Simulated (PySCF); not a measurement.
Job file and geometry (Å, from GFN2-xTB) of a spin–spin coupling run on `c1oc(BF)c(F)c1`, C$_{4}$H$_{3}$BF$_{2}$O, PySCF 2.14.0, density-fitted response routines, B3LYP/pcJ-1 indirect spin-spin coupling, non-relativistic, gas phase; density fitting, a coarse starting grid and PySCF grid level 2 are the driver's defaults:

```
$ OMP_NUM_THREADS=1 python probes_run.py task.json out

{"job": {"kind": "j", "xc": "B3LYP", "basis": "pcJ-1"}, "charge": 0, "multiplicity": 1}
F      2.734013    -1.305911     0.313847
B      2.115572    -0.175608     0.045198
C      0.581033    -0.135541     0.031978
O     -0.198465    -1.222466     0.288428
C     -1.473605    -0.866135     0.199764
C     -1.605349     0.458284    -0.114589
C     -0.282058     0.919217    -0.220905
F      0.083234     2.163619    -0.517744
H      2.767694     0.770567    -0.178499
H     -2.212052    -1.624429     0.376491
H     -2.504593     1.021074    -0.249933
```

Question: What does the program print?

Answer: 
```
coarse grid: 10552 points
cycle   1  E = -453.8601938854  dE =  1.417e+00  |g| = 7.476e-01  |ddm| = 3.152e+00
cycle   2  E = -453.7051085911  dE =  1.551e-01  |g| = 1.239e+00  |ddm| = 1.304e+00
cycle   3  E = -453.9471288528  dE = -2.420e-01  |g| = 1.538e-01  |ddm| = 8.573e-01
cycle   4  E = -453.9505508551  dE = -3.422e-03  |g| = 8.917e-02  |ddm| = 1.679e-01
cycle   5  E = -453.9521196721  dE = -1.569e-03  |g| = 1.946e-02  |ddm| = 7.203e-02
cycle   6  E = -453.9521868867  dE = -6.721e-05  |g| = 6.541e-03  |ddm| = 1.665e-02
cycle   7  E = -453.9521942849  dE = -7.398e-06  |g| = 1.430e-03  |ddm| = 4.375e-03
final grid: 106576 points
cycle   8  E = -454.0248566472  dE = -2.056e-04  |g| = 6.659e-03  |ddm| = 2.116e-02
cycle   9  E = -454.0248468642  dE =  9.783e-06  |g| = 9.804e-03  |ddm| = 1.003e-02
cycle  10  E = -454.0248632582  dE = -1.639e-05  |g| = 1.215e-03  |ddm| = 6.836e-03
cycle  11  E = -454.0248633550  dE = -9.681e-08  |g| = 9.070e-04  |ddm| = 1.366e-03
cycle  12  E = -454.0248635259  dE = -1.709e-07  |g| = 1.958e-04  |ddm| = 7.553e-04
cycle  13  E = -454.0248635330  dE = -7.091e-09  |g| = 2.866e-05  |ddm| = 1.549e-04
cycle  14  E = -454.0248635331  dE = -1.158e-10  |g| = 1.913e-05  |ddm| = 3.825e-05
converged SCF energy = -454.0248635331

Indirect spin-spin couplings (Hz)
  i      j    bonds     total        FC       PSO       DSO        SD
  0 F    1 B    1   -151.672   -85.302   -64.601     0.522    -2.291
  0 F    2 C    2     12.961    22.435    -8.890     0.083    -0.667
  0 F    3 O    3      0.525     2.290    -1.421    -0.061    -0.282
  0 F    4 C    4      4.052     0.411     0.558    -0.282     3.365
  0 F    5 C    4      0.766     0.872     0.771    -0.273    -0.605
  0 F    6 C    3     19.174     7.155     6.568    -0.212     5.663
  0 F    7 F    4     24.909     1.196    10.711    -0.811    13.813
  0 F    8 H    2     58.738    65.326    -5.930    -1.385     0.727
  0 F    9 H    5     -0.897    -0.743     0.809    -0.915    -0.049
  0 F   10 H    5      1.649     1.884     0.986    -1.145    -0.077
  1 B    2 C    1     90.449    92.440    -2.496     0.400     0.104
  1 B    3 O    2     -6.687    -6.436    -0.211    -0.011    -0.028
  1 B    4 C    3      4.932     3.825     0.612    -0.112     0.607
  1 B    5 C    3      2.009     1.960     0.191    -0.086    -0.056
  1 B    6 C    2      8.314     7.415     0.315     0.048     0.537
  1 B    7 F    3      4.308     1.431     0.953     0.101     1.823
  1 B    8 H    1    162.155   161.874    -1.475     1.148     0.608
  1 B    9 H    4      0.589     0.493     0.545    -0.463     0.014
  1 B   10 H    4      0.776     0.774     0.433    -0.424    -0.008
  2 C    3 O    1     30.654    24.782     6.034    -0.162         -
  2 C    4 C    2     -1.521    -0.541    -0.960    -0.020         -
  2 C    5 C    2      9.037     9.241    -0.222     0.018         -
  2 C    6 C    1     79.403    86.912    -7.886     0.377         -
  2 C    7 F    2     16.408    28.408   -18.355    -0.075     6.430
  2 C    8 H    2     29.909    30.234    -0.442     0.117         -
  2 C    9 H    3      5.059     5.342     0.380    -0.662         -
  2 C   10 H    3      3.467     3.573     0.438    -0.543         -
  3 O    4 C    1     27.982    18.953     9.165    -0.136         -
  3 O    5 C    2      2.608     0.755     1.836     0.017         -
  3 O    6 C    2     -0.157    -0.431     0.295    -0.020         -
  3 O    7 F    3     15.631     4.538    13.771     0.231    -2.910
  3 O    8 H    3     -6.288    -6.334    -0.130     0.176         -
  3 O    9 H    2    -19.997   -21.265     1.094     0.174         -
  3 O   10 H    3     -3.208    -3.517    -0.033     0.342         -
  4 C    5 C    1     74.167    81.554    -7.657     0.270         -
  4 C    6 C    2      8.685     8.744    -0.125     0.066         -
  4 C    7 F    3      5.363    10.814    -1.302    -0.402    -3.746
  4 C    8 H    4      0.405     0.346     0.405    -0.346         -
  4 C    9 H    1    211.703   211.059    -0.383     1.026         -
  4 C   10 H    2      9.700    10.934    -0.840    -0.394         -
  5 C    6 C    1     70.475    75.575    -5.434     0.334         -
  5 C    7 F    2     13.411    25.090   -14.168    -0.167     2.656
  5 C    9 H    2     13.308    14.266    -0.480    -0.478         -
  5 C   10 H    1    186.795   185.577     0.254     0.964         -
  6 C    7 F    1   -343.986  -333.051   -14.034     0.935     2.163
  6 C    8 H    3     -0.874    -0.734    -0.220     0.080         -
  6 C    9 H    3      8.455     8.651     0.314    -0.510         -
  6 C   10 H    2     -1.100    -0.326    -0.524    -0.250         -
  7 F    8 H    4      1.858     1.926    -0.470     0.580    -0.178
  7 F    9 H    4      2.834     3.942     0.594    -1.732     0.030
  7 F   10 H    3     -1.185     1.318    -1.640    -0.567    -0.295
  8 H    9 H    5      0.708     0.777     1.301    -1.370         -
  8 H   10 H    5     -0.185    -0.104     1.053    -1.135         -
  9 H   10 H    3      2.353     2.559     0.983    -1.189         -
```

Size and cost of the density-fitted run: 246 basis functions, 57 s wall time on 1 thread of an Arm Neoverse V1, shared host; peak memory 0.89 GiB.
